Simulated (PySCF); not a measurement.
**Structure elucidation problem**

An unknown has the formula C$_{8}$H$_{11}$FO. Its calculated NMR data are:

¹H NMR (600 MHz, computed): δ 6.25 (m, 1H), 5.48 (m, 1H), 5.31 (br s, 1H), 5.04 (br s, 1H), 4.49 (m, 1H), 4.40 (m, 1H), 4.39 (m, 1H), 3.50 (m, 1H), 2.05 (s, 3H).

¹³C{¹H} NMR (computed): δ 148.6 (C), 146.4 (C), 131.7 (CH), 118.1 (CH2), 87.1 (CH), 71.2 (CH2), 70.4 (CH2), 24.0 (CH3).

- GIAO PBE0/pcSseg-1 shieldings
- structure optimised with GFN2-xTB
- program: PySCF 2.14
- relativity neglected, one conformer, rapidly exchanging positions averaged, no solvent model

Shifts are taken against calculated references (same method and geometry level): ¹H, ¹³C against TMS.

Which candidate is it?
A. C=C[C@@]1(C(=O)F)CC[C@H]1C
B. C=CC(C=C)[C@H](C)C(=O)F
C. C=C[C@@]1(C)C[C@@]1(C)C(=O)F
D. C=C[C@@H]1[C@@H](C(=O)F)C[C@@H]1C
E. C=C(C)C1=C[C@@H](F)COC1

Answers

E. 

Rings plus π bonds: 3 (1 ring in the answer). 8 carbon signals for 8 carbons: no two carbons are equivalent. Carbon types of the structure: 2 × C, 2 × CH, 3 × CH2, 1 × CH3, which accounts for all hydrogens. δC 148.6, 146.4: fully substituted alkene carbon; an sp2 carbon of a C=C bond. δC 131.7: alkene CH; an sp2 carbon of a C=C bond. δC 118.1: terminal =CH2 carbon; as expected for a trigonal carbon in a double bond. δC 87.1: allylic sp3 CH bonded to F; deshielded by the electronegative neighbour. δC 70.4: allylic sp3 CH2 bonded to O; the inductive effect lowers its shielding.

The others: C=CC(C=C)[C@H](C)C(=O)F has carbons computed at 173.4, 148.2, 145.1, 124.8, 121.3, 61.9, 47.7, 16.8, with a different DEPT pattern; C=C[C@@]1(C(=O)F)CC[C@H]1C has carbons computed at 174.8, 146.0, 129.6, 52.8, 37.5, 31.5, 24.6, 18.6; C=C[C@@]1(C)C[C@@]1(C)C(=O)F would give 7 signals for carbon-bound and other non-exchanging H, not 9; C=C[C@@H]1[C@@H](C(=O)F)C[C@@H]1C has carbons computed at 176.0, 146.5, 125.8, 50.8, 40.0, 31.9, 26.9, 19.3, with a different DEPT pattern.

Splittings by ¹⁹F in the carbon and heteronuclear signals aren't shown, as no couplings were computed. Shifts are as computed. Against solution values, carbons near 30 ppm lie about +3 ppm off and those near 130 ppm about +5 ppm. Of 1211 compounds with measured shifts, 218 miss one by over three times the rms of a fit or turn the order of signals round; such compounds aren't used in these exercises. No couplings were computed; multiplicities are counted from neighbouring protons, with m where these are inequivalent, close in shift, in a saturated or five-membered ring or joined by F or P, and br s for small geminal =CH2 splittings.

Cost: 5 timed runs behind this (PBE0/pcSseg-1 NMR shielding; inputs of 21 atoms) took 51 s to 2.9 min of wall time each (median 91 s), on one thread of various AMD EPYC and Arm Neoverse processors (where recorded). Some hosts were shared with other jobs.
